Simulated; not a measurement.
Correlation energies from several functionals, in hartree. Species: Mt4+ [Rn] 5f14 6d5; H 1s1; Ir4+ [Xe] 4f14 5d5; Cd18+ [Ar] 3d10 4s2. Calculated with a radial shooting solver on a logarithmic mesh with Libxc functionals: non-relativistic Kohn-Sham, exchange-only B88, spin-polarised, spherical densities, point nucleus. Every spin shell is full or empty, so the densities are truly spherical. Functionals are evaluated on that one density, not self-consistently.

functional,Mt4+,H,Ir4+,Cd18+
PW92,-11.599,-0.021969,-7.7143,-3.3083
PZ,-11.610,-0.022110,-7.7139,-3.3121
Wigner,-5.6416,0,-3.8757,-1.6493
P86,-7.8320,-0.0023473,-5.0547,-1.9302
PW91,-7.5003,-0.0062942,-4.8393,-1.8123
AM05,-11.011,-0.019187,-7.2705,-3.0661
OP (B88),-5.8265,0,-3.9038,-1.5866
TPSS,-7.0053,0,-4.4983,-1.6353
SCAN,-7.0533,0,-4.5294,-1.6409
B95,-8.8021,0,-5.6024,-2.1537

Cost: 4 timed runs behind this needed 0.05 to 0.31 s of wall time each, on one thread (processor not recorded).
